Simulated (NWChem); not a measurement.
C2H2BFO2; SMILES FB1OC=CO1

**Question.** Give the equilibrium geometry at PBE0/def2-SVP (NWChem) as a Z-matrix, with the point group.

**Answer.** point group C2v; any orientation.
```
C
C 1 1.3405
O 1 1.3718 2 109.73
O 2 1.3718 1 109.73 3 0.00
B 3 1.3721 1 104.58 2 0.00
F 5 1.3131 3 124.31 1 180.00
H 1 1.0871 2 131.86 4 180.00
H 2 1.0871 1 131.86 7 0.00
```
